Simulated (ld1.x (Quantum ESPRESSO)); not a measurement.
Pd: PAW pseudisation with PBE, fully relativistic reference atom.

palladium (Pd), PAW, made with ld1.x (Quantum ESPRESSO) 7.5 (PBE, fully relativistic). Core [Kr], reference 4d10 5s0 5p0. Waves: 5s (bound, empty): rcut 2.20, rcutus 3.05 bohr; 5s channel at 0.65 Ry: rcut 2.20, rcutus 3.05 bohr; 5p (bound, empty): rcut 3.00, rcutus 3.25 bohr; 5p channel at 2.75 Ry: rcut 3.00, rcutus 3.25 bohr; 4d (bound): rcut 1.75, rcutus 2.00 bohr; 4d channel at 1.9 Ry: rcut 1.75, rcutus 2.00 bohr. Local part: all-electron potential smoothed inside 1.55 bohr (lloc = -1). Core correction: Bessel-smoothed model core inside 1.35 bohr. Augmentation charge: PSQ, inside the norm-conserving radii.

Open shells are filled in proportion to 2j + 1 (rel_dist='average').

All-electron outer shells of the reference configuration (PBE, scalar-relativistic, ld1.x):

```json
{"shell": "4s", "level (eV)": "-85.33", "outermost node (bohr)": "0.45", "outermost maximum (bohr)": "0.85"}
{"shell": "4p", "level (eV)": "-51.20", "outermost node (bohr)": "0.46", "outermost maximum (bohr)": "0.91"}
{"shell": "4d", "level (eV)": "-4.05", "outermost node (bohr)": "0.45", "outermost maximum (bohr)": "1.10"}
{"shell": "5s", "level (eV)": "-3.32", "outermost node (bohr)": "1.15", "outermost maximum (bohr)": "2.67"}
{"shell": "5p", "level (eV)": "-0.31", "outermost node (bohr)": "1.32", "outermost maximum (bohr)": "4.52"}
```

Task: Tests: 4d9 5s0 5p0; 4d8 5s0 5p0; 4d7 5s0 5p0; 4d6 5s0 5p0; 4d9 5s0 5p1; 4d9.5 5s0 5p0; 4d9 5s1 5p0. Which has the largest error in its energy relative to the reference configuration, and how large is it?

Result: 4d6 5s0 5p0, with -1264 meV (all-electron minus pseudo) on +113.64 eV.

The ghost test of this file was not conclusive.

Run time: the run behind this took 2.2 s of wall time on one thread (processor not recorded).
